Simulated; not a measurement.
CBrF3, SMILES FC(F)(Br)F.

Geometry optimised at B3LYP-D3(BJ)/def2-SVP.

Two levels are set side by side: PBE/def2-SVPD and CAM-B3LYP/def2-SVPD. Energy differences of separate SCF runs at the same geometry; the states with an electron removed or added have multiplicity 2 and 2. Differences are taken from unrounded values.

| quantity | CAM-B3LYP | PBE | PBE minus CAM-B3LYP |
|---|---|---|---|
| vertical ionisation energy (eV) | 12.06 | 11.70 | -0.35 |
| vertical singlet–triplet gap (eV) | 5.58 | 5.60 | 0.01 |
